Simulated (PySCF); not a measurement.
Cl4F2Ga2, neutral, multiplicity 1. Atoms are numbered in the order given.

```xyz
8

Ga     0.0000     0.0000     1.4851
Ga     0.0000     0.0000    -1.4851
F      1.2251     0.0000     0.0000
Cl     0.0000    -1.9047     2.4212
Cl     0.0000     1.9047     2.4212
F     -1.2251     0.0000     0.0000
Cl     0.0000    -1.9047    -2.4212
Cl     0.0000     1.9047    -2.4212
```

The structure is a stationary point at TPSSh-D3(BJ)/def2-SVP. The isomer is the one that the SMILES or the coordinates give; other isomers of the formula were not compared.

These are PySCF with HF/pcSseg-1 values and carry that method's errors.

GIAO shieldings, no solvent; atoms alike by connectivity are averaged. δ = σ(ref) − σ: ¹⁹F against CFCl3 (σ = 238.5 ppm); ³⁵Cl against HCl (σ = 958.2 ppm), references at their B3LYP-D3(BJ)/def2-TZVP geometries, non-relativistic (without spin–orbit terms, shifts of atoms bonded to Cl or Br come out too high).

| nucleus | atoms | count | δ (ppm) |
|---|---|---|---|
| ¹⁹F | F3, F6 | 2 | -133.1 |
| ³⁵Cl | Cl4, Cl5, Cl7, Cl8 | 4 | -78.3 |
